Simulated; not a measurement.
Reactions of ClH₄ISiSn, SMILES `[SiH3][SnH]([Cl])[I]`.

Program: an electronic-structure code. Geometries: PBE0-D4/def2-TZVP. ΔE: electronic, gas phase. CCSD(T)/CBS is the MP2 limit (def2-TZVPP, def2-QZVPP) plus CCSD(T) − MP2 in def2-TZVPP, frozen cores. This one scheme is used for every species, atoms too. DFT in def2-TZVPP. Open shells (•) are unrestricted, without spin–orbit coupling. Spin–orbit coupling would lower the free atoms: strongly for I. def2 core potentials past Kr. For I, Se, Sn outer-core shells are correlated without core-valence functions, so the limit isn't a true one: a few kJ/mol of doubt a bond, and 10 to 20 or more in all where bonds break to atoms. Scalar relativity is left out up to krypton. Each species was taken in one conformer, which may not be the lowest.

```
                                                                              reaction  PBE0-D4 (eV)  PBE-D4 (eV)  CCSD/CBS(def2) (eV)  B2PLYP (eV)
            `[SiH3][SnH]([Cl])[I]` + `FC(F)(F)S` → `FC(F)(F)S[SiH3]` + `[Cl][SnH2][I]`         -0.12        -0.09                -0.14        -0.15
        `[SiH3][SnH]([Cl])[I]` + `O=C(O)[SeH]` → `O=C([SeH])O[SiH3]` + `[Cl][SnH2][I]`         -0.27        -0.21                -0.43        -0.45
                `[SiH3][SnH]([Cl])[I]` + `COB(O)O` → `COB(O)O[SiH3]` + `[Cl][SnH2][I]`         -0.25        -0.18                -0.39        -0.42
                                  `[SiH3][SnH]([Cl])[I]` + H₂ → `[Cl][SnH2][I]` + SiH₄          0.23         0.29                 0.17         0.12
                                      `[SiH3][SnH]([Cl])[I]` → I• + `[SiH3][SnH][Cl]`•          3.02         3.01                 3.15         2.90
                                   `[SiH3][SnH]([Cl])[I]` → `[Cl][SnH2][I]` + `[SiH2]`          3.02         2.96                 2.82         2.79
                      `[SiH3][SnH]([Cl])[I]` + `CNC` → `CN(C)[SiH3]` + `[Cl][SnH2][I]`          0.04         0.09                -0.04        -0.06
                            `[SiH3][SnH]([Cl])[I]` + H–F → `[F][SnH]([SiH3])[Cl]` + HI          0.67         0.57                 0.68         0.52
`[SiH3][SnH]([Cl])[I]` + `B[SiH](O)[SiH3]` → `B[SiH]([SiH3])O[SiH3]` + `[Cl][SnH2][I]`         -0.54        -0.45                -0.69        -0.71
                           `[SiH3][SnH]([Cl])[I]` + HCl → `[SiH3][SnH]([Cl])[Cl]` + HI          0.25         0.23                 0.28         0.21
```

Give the CCSD(T)/CBS values in the same order. (Best estimate.)

The program gave: -0.14, -0.41, -0.37, 0.22, 3.26, 2.87, -0.03, 0.69, -0.66, 0.29 eV.

Largest T1 diagnostic: 0.015, for `[SiH3][SnH][Cl]`•.

Wall-clock times of runs on species here (2 to 14 atoms): CCSD(T)/def2-QZVPP single point (6 runs), 0.15 to 12 s each on 2 threads; PBE0-D4/def2-TZVPP single point (21 runs), 0.05 to 5.5 s each on 2 to 4 threads, plus one NVIDIA H100 GPU for one of the runs; PBE0-D4/def2-TZVP relaxation (21 runs), 0.15 s to 1.9 min each on 2 to 4 threads, plus one NVIDIA H100 GPU for one of the runs; PBE0-D4/def2-TZVP vibrational analysis (18 runs), 0.15 s to 3.3 min each on 2 to 4 threads. They ran on various AMD EPYC, Arm Neoverse and Intel Xeon processors (where recorded). Some hosts and some GPUs were shared, so the times are rough. The program was a development build.
